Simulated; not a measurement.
Frontier orbitals of `[SiH3][CH2][AlH][Cl]`.

Charge 0, multiplicity 1. The geometry is a stationary point of PBE0-D4/def2-TZVP. It is one conformer, not always the lowest. Basis def2-TZVPP.

Orbital energies of one run (eV). Highest occupied ones, from the top: -7.06, -7.99, -8.10, -8.23, -8.33, -8.47, -9.18, -10.63, -10.72, -12.97, -17.27, -20.04, -69.34, -69.43. Empty: -2.35, -1.15, -0.38, 0.22, 0.59, 0.75.

Question: Which functional gave them?
A. LC-ωPBE
B. PBE0
C. LDA (SPW92)
D. HSE06 (plane-wave form)

Answer: C. HOMO energies: LDA (SPW92) -7.06, PBE0 -8.22, HSE06 -7.82, LC-ωPBE -10.92 eV.

LC-ωPBE has ω = 0.4 bohr⁻¹.

Wall time of a run on this molecule: PBE0-D4/def2-TZVP vibrational analysis, 5.2 min. It ran on 2 threads of Intel Xeon Platinum 8259CL. Shared host; development build.
